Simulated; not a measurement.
C2H7SSb, SMILES `[CH3][SbH][CH2]S`. The species carries charge 0 and has multiplicity 1. Correlated methods include outer-core shells of Sb, which these sets cover unevenly. Sb takes the def2 core potential.

```
atom    x (Å)    y (Å)    z (Å)
  C1   0.6150   1.4874  -0.7390
 Sb2   1.0676   0.2750   0.9782
  C3   0.0432  -1.5136   0.2708
  S4  -1.5997  -1.3132  -0.4367
  H5  -0.3783   1.2365  -1.1103
  H6   1.3597   1.2995  -1.5126
  H7   0.6560   2.5391  -0.4555
  H8  -0.3078   0.7944   1.8620
  H9   0.0303  -2.2381   1.0861
 H10   0.6583  -1.9347  -0.5276
 H11  -2.1442  -0.6323   0.5846
```

Give the diagnostics of a CCSD(T)/def2-TZVPP run (frozen core). (Best estimate.)

The calculation gave: T1 = 0.0122, largest single amplitude 0.014, largest double 0.028, (T) share of the correlation energy 3.7 %, 9 CCSD cycles. The RHF solution is stable towards an unrestricted one. T1 lies under the customary mark of 0.02 for closed shells.
